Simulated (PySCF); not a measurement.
Two-dimensional NMR puzzle

Compound of formula C$_{8}$H$_{8}$ClP. Correlations simulated from computed shifts and the bond graph:

HSQC (one-bond C–H):
| δH | δC |
| --- | --- |
| 8.69 | 165.7 |
| 7.71 | 137.3 |
| 7.04 | 133.9 |
| 1.61 | 19.4 |
| 1.21 | 15.6 |
| 0.77 | 15.6 |

COSY cross peaks (H two or three bonds apart, from the bond graph; peaks can be absent where the dihedral angle is near 90°):
| δH | δH |
| --- | --- |
| 8.69 | 7.71 |
| 1.61 | 1.21 |
| 1.61 | 0.77 |
| 1.21 | 0.77 |

HMBC (two and three bonds, from the bond graph):
| δH | δC |
| --- | --- |
| 8.69 | 183.4, 155.0, 137.3 |
| 7.71 | 165.7, 155.0, 133.9, 19.4 |
| 7.04 | 183.4, 155.0, 137.3, 19.4 |
| 1.61 | 155.0, 137.3, 133.9, 15.6 |
| 1.21 | 155.0, 19.4, 15.6 |
| 0.77 | 155.0, 19.4, 15.6 |

Carbons without hydrogens: δ 183.4, 155.0.

Computational details: NMR shieldings at PBE0/pcSseg-1/GIAO, PBE0-D3(BJ)/def2-SVP geometry, in PySCF 2.14.0 with density-fitted response routines (relativity neglected, averaged over atoms made equivalent by symmetry, fast rotation or ring inversion, one computed conformer, gas phase).

Chemical shifts δ = σref − σ; TMS for ¹H (σref 31.27) and ¹³C (σref 184.41), all at this level.

Exchangeable hydrogens are left out of these lists.

**Question.** Work out the connectivity.

**Answer.** `Clc1cc(C2CC2)ccp1`.

Numbering as in the mapped SMILES `[Cl:1][c:2]1[cH:3][c:4]([CH:5]2[CH2:6][CH2:7]2)[cH:8][cH:9][p:10]1`; H(Xn) means a hydrogen on atom n. Ha(C6), Ha(C7) are cis to C4 on the ring; Hb(C6), Hb(C7) are trans to C4 on the ring.

1. δC 183.4 is C2, an aromatic carbon bearing chlorine.
2. δC 165.7 is C9, an aromatic CH (δH 8.69).
3. δC 155.0 is C4, a substituted aromatic carbon.
4. δC 137.3 is C8, an aromatic CH (δH 7.71).
5. δC 133.9 is C3, an aromatic CH (δH 7.04).
6. δC 19.4 is C5, a three-membered-ring carbon (δH 1.61).
7. δC 15.6 is C6/C7, a three-membered-ring carbon (δH 1.21, 0.77).
8. HMBC from δH 8.69 reaches the proton-free carbons C2, C4.
9. HMBC from δH 7.71 reaches the proton-free carbon C4.
10. HMBC from δH 7.04 reaches the proton-free carbons C2, C4.
11. HMBC from δH 1.61 reaches the proton-free carbon C4.
12. COSY links 8.69–7.71, 1.61–1.21, 1.61–0.77, 1.21–0.77.

This is the structure that produced the data.

Carbons that carry Cl, above all several Cl atoms, come out too deshielded, partly because spin–orbit coupling is missing. Shifts are as computed. Against solution values, carbons near 30 ppm lie about +2 ppm off and those near 130 ppm about +5 ppm; carbons on Cl a further +5 ppm. Of 1313 compounds with measured shifts, 239 miss one by over three times the rms of a fit or turn the order of signals round; such compounds aren't used in these exercises.

Timing: the PBE0/pcSseg-1 NMR shielding run behind this (18 atoms in its input) took 89 s of wall time on one thread of Intel Xeon Platinum 8488C, with a peak memory of 1.1 GiB. The host was shared with other jobs, which can slow a run.
